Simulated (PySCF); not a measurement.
Compound: C6H7ClO2.
Cartesian coordinates in Å at the PBE0/def2-SV(P) level; atoms count from 1:
```xyz
16
C6H7ClO2 angstrom
C      1.8290   -0.3058   -1.4558
C      0.8593   -1.1532   -1.0886
C     -0.2055   -0.8164   -0.1350
C     -1.1658   -1.7634    0.1246
C     -2.1602   -1.8071    1.1791
O     -2.2667   -1.1565    2.1731
Cl    -3.3408   -3.1406    0.8754
O     -0.0926    0.4119    0.3429
C     -1.1785    1.1406    0.8820
H      1.8678    0.7138   -1.0590
H      2.6110   -0.6163   -2.1566
H      0.8322   -2.1718   -1.4880
H     -1.1207   -2.6574   -0.4986
H     -0.8785    2.1979    0.8315
H     -1.3869    0.8445    1.9197
H     -2.0850    0.9811    0.2720
```

Level of theory: PBE0/def2-SV(P) geometry optimisation, gas phase in PySCF.

Masses are those of the commonest isotopes; rigid-rotor values at the optimised geometry. The values belong to one conformer with, in the numbering `[CH2:1]=[CH:2]/[C:3](=[CH:4]/[C:5](=[O:6])[Cl:7])[O:8][CH3:9]`, C1–C2–C3–C4 178°, C3–C4–C5–O6 -12°, C2–C3–O8–C9 157°.

**Question.** What are A, B and C (GHz)?

**Answer.** Ia = 199.12, Ib = 668.94, Ic = 839.09 u·Å²; 505379 MHz·u·Å²/I gives 2538, 755.5 and 602.3 MHz, that is A = 2.5381, B = 0.7555, C = 0.6023 GHz.

**Question.** What kind of rotor is it?

**Answer.** An asymmetric top. Ray's parameter κ = (2B − A − C)/(A − C) = -0.842; −1 is the prolate and +1 the oblate limit.

**Question.** What does the inertial defect say?

**Answer.** Not planar: Δ = Ic − Ia − Ib = -28.97 u·Å². For a rigid frame Δ = −2 Σ m c², so Σ m c² = 14.49 u·Å² lies off the ab plane: 2.68 from hydrogen and 11.81 from heavier atoms. The atom farthest from that plane is 1.41 Å away.

**Question.** Give the other two planar moments, Paa and Pbb, and the rms extents of the mass along the axes.

**Answer.** Paa = Σ m a² = (Ib + Ic − Ia)/2 = 654.45 and Pbb = Σ m b² = (Ia + Ic − Ib)/2 = 184.63 u·Å². With the mass M = 146.01 u, the rms extents √(P/M) along a, b and c are 2.12, 1.12, 0.31 Å.

**Question.** Which types of transition are allowed, and where do some lines up to J = 5 fall?

**Answer.** The dipole components are |μa| = 3.69 D, |μb| = 0.52 D, |μc| = 1.05 D. Intensities carry the squares of the components, which stand as 1.00 : 0.02 : 0.08 (a : b : c). Some of the stronger lines:

```tsv
type	branch	J(Ka,Kc)	MHz	lower level (cm⁻¹)
a	R	2(1,2) ← 1(1,1)	2562	0.105
a	R	3(1,3) ← 2(1,2)	3838	0.190
a	R	3(2,2) ← 2(2,1)	4073	0.384
a	R	3(2,1) ← 2(2,0)	4111	0.384
a	R	3(1,2) ← 2(1,1)	4297	0.206
a	R	5(1,5) ← 4(1,4)	6368	0.489
a	R	5(0,5) ← 4(0,4)	6610	0.448
a	R	5(3,3) ← 4(3,2)	6818	1.012
a	R	5(3,2) ← 4(3,1)	6825	1.012
a	R	5(2,3) ← 4(2,2)	6947	0.705
```

**Question.** Estimate the classical rotational partition function at 50 K, 200 K and 298.15 K.

**Answer.** Point group C1, symmetry number σ = 1; q = (√π/σ)·√((kT/h)³/(ABC)), k/h = 20836.6 MHz/K: 55500 at 50 K, 444000 at 200 K, 808000 at 298.15 K.

Stationary, but not proved a minimum. Zero-point vibration and centrifugal distortion are left out. A rigid rotor knows nothing of internal rotation, which can split or shift real lines. Quadrupole hyperfine structure (35Cl) is left out.

Timing: the PBE0/def2-SV(P) geometry optimisation behind this (16 atoms in its input) needed 57 s of wall time on one thread of Intel Xeon 6975P-C, with a peak memory of 0.64 GiB. The host was shared with other jobs, which can slow a run.
